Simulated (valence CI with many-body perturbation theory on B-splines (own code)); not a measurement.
**Ac47+: E2, M1 decay**

Method: configuration interaction combined with many-body perturbation theory (CI+MBPT): six valence electrons over a frozen Dirac-Fock core [Kr], radial functions for each j: 7 s, 7 p, 8 d, 6 f, 4 g, 1 h, with the one-electron correlation potential Σ1 (screened to all orders), the two-electron term Σ2, the three-electron term Σ3, Breit, model QED; selected single and double excitations, second order for the rest, scaled by the run's own slope (own B-spline code, finite nucleus).

No measured spectrum was set against this ion. As an estimate, large intervals hold to a few tenths of a per cent, small ones and those within an open d or f shell to about a per cent. Among the levels kept, up to 700 cm⁻¹ of a level comes from second order outside the variational space, and about a tenth of that is noise between levels of different J, which matters for small intervals. The list stops below the first excitations out of the core. Only levels of the ground parity were solved; by the run's estimate the other parity begins above the list, which can be wrong where configurations are misplaced.

Lines 51 to 100 of 108 in falling wavelength, among levels below 174.07 eV, chosen from the decays that carry over 1 % of a level's rate. Wavelengths and rates use the calculated energies. Electric multipoles are in the length gauge with retardation, E1 and E2 with the static RPA response of the core. M1 uses the relativistic operator with retardation. S is in atomic units (e²a₀⁴ for E2 and M2, e²a₀⁶ for E3), for M1 in squared Bohr magnetons. Weak lines are less certain than strong ones. Lines between different terms over intervals too small for the method are left out, as are lines whose strength nearly cancels. The highest levels of a list are the least certain.

Levels are named by their leading jj configuration (3d3/2^4 stands for four electrons in 3d with j = 3/2), which in mixed levels can hold well under half, so a name can repeat and another be missing. Letters in brackets count levels of one name in rising energy.

```csv
λ vac (nm),Upper,Lower,Type,A (s⁻¹),S (a.u.)
25.86,(4d3/2 4d5/2^5) J=4,(4d3/2^2 4d5/2^4) J=3 [b],M1,3.93e+05,2.27e+00
25.80,(4d3/2^2 4d5/2^4) J=2 [c],(4d3/2^3 4d5/2^3) J=1 [b],M1,2.73e+05,8.70e-01
25.64,(4d3/2^3 4d5/2^3) J=5,(4d3/2^4 4d5/2^2) J=4,M1,2.19e+05,1.50e+00
25.62,(4d3/2^2 4d5/2^4) J=4 [b],(4d3/2^3 4d5/2^3) J=3 [b],M1,1.51e+05,8.49e-01
25.47,(4d3/2^3 4d5/2^3) J=3 [b],(4d3/2^4 4d5/2^2) J=2,M1,9.63e+04,4.13e-01
25.46,(4d3/2^3 4d5/2^3) J=6,(4d3/2^4 4d5/2^2) J=4,E2,7.77e+01,9.65e-04
25.46,(4d3/2 4d5/2^5) J=1,(4d3/2^2 4d5/2^4) J=0 [a],M1,7.59e+05,1.39e+00
25.42,(4d3/2^2 4d5/2^4) J=2 [b],(4d3/2^3 4d5/2^3) J=3 [b],M1,2.84e+05,8.64e-01
25.38,(4d3/2^2 4d5/2^4) J=6,(4d3/2^3 4d5/2^3) J=6,M1,4.39e+05,3.46e+00
25.24,(4d3/2^2 4d5/2^4) J=4 [a],(4d3/2^3 4d5/2^3) J=4 [a],M1,1.46e+06,7.82e+00
25.20,(4d3/2^2 4d5/2^4) J=6,(4d3/2^3 4d5/2^3) J=5,M1,1.89e+05,1.46e+00
25.17,(4d3/2 4d5/2^5) J=3,(4d3/2^2 4d5/2^4) J=4 [b],M1,2.80e+05,1.16e+00
25.15,(4d3/2^2 4d5/2^4) J=4 [c],(4d3/2^3 4d5/2^3) J=3 [c],M1,4.35e+05,2.31e+00
24.97,(4d3/2^2 4d5/2^4) J=2 [b],(4d3/2^3 4d5/2^3) J=2 [a],M1,4.99e+05,1.44e+00
24.84,(4d3/2^2 4d5/2^4) J=4 [c],(4d3/2^3 4d5/2^3) J=4 [b],M1,3.28e+05,1.67e+00
24.83,(4d3/2 4d5/2^5) J=2,(4d3/2^2 4d5/2^4) J=1,M1,6.63e+05,1.88e+00
24.74,(4d3/2 4d5/2^5) J=1,(4d3/2^2 4d5/2^4) J=2 [a],M1,2.91e+06,4.91e+00
24.67,(4d3/2^2 4d5/2^4) J=3 [a],(4d3/2^3 4d5/2^3) J=4 [a],M1,6.00e+05,2.34e+00
24.38,(4d3/2^2 4d5/2^4) J=3 [a],(4d3/2^3 4d5/2^3) J=3 [a],M1,7.15e+05,2.69e+00
24.33,(4d3/2 4d5/2^5) J=4,(4d3/2^2 4d5/2^4) J=5,M1,7.78e+05,3.74e+00
24.10,(4d3/2 4d5/2^5) J=3,(4d3/2^2 4d5/2^4) J=3 [b],M1,2.48e+05,9.00e-01
24.09,(4d3/2^2 4d5/2^4) J=5,(4d3/2^3 4d5/2^3) J=4 [a],M1,6.08e+04,3.47e-01
23.66,(4d3/2^3 4d5/2^3) J=3 [b],(4d3/2^4 4d5/2^2) J=4,M1,3.05e+05,1.05e+00
23.64,(4d3/2^2 4d5/2^4) J=4 [b],(4d3/2^3 4d5/2^3) J=5,M1,6.05e+05,2.67e+00
23.63,(4d3/2^3 4d5/2^3) J=0,(4d3/2^4 4d5/2^2) J=2,E2,4.19e+03,2.75e-03
23.34,(4d3/2^2 4d5/2^4) J=1,(4d3/2^3 4d5/2^3) J=1 [a],M1,5.38e+05,7.60e-01
23.26,(4d3/2 4d5/2^5) J=4,(4d3/2^2 4d5/2^4) J=4 [a],M1,1.30e+06,5.46e+00
22.76,(4d3/2^2 4d5/2^4) J=3 [b],(4d3/2^3 4d5/2^3) J=4 [a],M1,1.01e+05,3.08e-01
22.71,(4d3/2^2 4d5/2^4) J=2 [c],(4d3/2^3 4d5/2^3) J=3 [b],M1,5.86e+04,1.27e-01
22.70,(4d3/2 4d5/2^5) J=2,(4d3/2^2 4d5/2^4) J=3 [a],M1,8.71e+05,1.89e+00
22.45,(4d3/2^3 4d5/2^3) J=1 [b],(4d3/2^4 4d5/2^2) J=2,M1,3.77e+04,4.75e-02
22.44,(4d3/2^2 4d5/2^4) J=2 [b],(4d3/2^3 4d5/2^3) J=1 [a],M1,1.87e+04,3.91e-02
22.35,(4d3/2^2 4d5/2^4) J=2 [c],(4d3/2^3 4d5/2^3) J=2 [a],M1,7.03e+04,1.45e-01
22.27,(4d3/2 4d5/2^5) J=3,(4d3/2^2 4d5/2^4) J=3 [a],M1,8.46e+05,2.42e+00
22.18,(4d3/2^3 4d5/2^3) J=2 [b],(4d3/2^4 4d5/2^2) J=2,M1,9.07e+04,1.83e-01
22.02,(4d3/2^3 4d5/2^3) J=3 [c],(4d3/2^4 4d5/2^2) J=2,M1,1.40e+05,3.87e-01
21.83,(4d3/2 4d5/2^5) J=3,(4d3/2^2 4d5/2^4) J=4 [a],M1,1.84e+05,4.97e-01
21.78,(4d3/2^2 4d5/2^4) J=4 [c],(4d3/2^3 4d5/2^3) J=3 [b],M1,1.33e+04,4.58e-02
21.64,(4d3/2^2 4d5/2^4) J=4 [b],(4d3/2^3 4d5/2^3) J=3 [a],M1,7.55e+04,2.55e-01
21.63,(4d3/2^2 4d5/2^4) J=2 [d],(4d3/2^3 4d5/2^3) J=3 [c],M1,2.38e+05,4.47e-01
21.50,(4d3/2^2 4d5/2^4) J=2 [b],(4d3/2^3 4d5/2^3) J=3 [a],M1,1.46e+05,2.68e-01
21.48,(4d3/2^2 4d5/2^4) J=2 [d],(4d3/2^3 4d5/2^3) J=2 [b],M1,4.92e+04,9.05e-02
21.23,(4d3/2^2 4d5/2^4) J=2 [d],(4d3/2^3 4d5/2^3) J=1 [b],M1,2.70e+05,4.80e-01
21.01,(4d3/2 4d5/2^5) J=2,(4d3/2^2 4d5/2^4) J=2 [a],M1,3.16e+05,5.42e-01
20.87,(4d3/2^3 4d5/2^3) J=4 [b],(4d3/2^4 4d5/2^2) J=4,M1,1.65e+04,5.01e-02
20.87,(4d3/2^3 4d5/2^3) J=4 [b],(4d3/2^4 4d5/2^2) J=4,E2,1.01e+03,3.23e-03
20.79,(4d3/2^3 4d5/2^3) J=2 [b],(4d3/2^4 4d5/2^2) J=4,E2,1.94e+03,3.37e-03
20.66,(4d3/2^3 4d5/2^3) J=3 [c],(4d3/2^4 4d5/2^2) J=4,M1,1.23e+05,2.81e-01
20.63,(4d3/2 4d5/2^5) J=3,(4d3/2^2 4d5/2^4) J=2 [a],M1,6.04e+04,1.38e-01
19.53,(4d3/2^2 4d5/2^4) J=2 [c],(4d3/2^3 4d5/2^3) J=3 [a],M1,1.32e+05,1.82e-01
```

The calculation behind this needed 20 min (wall time) on one thread of Intel Xeon at 2.3 GHz. The host was shared, so the time is rough.
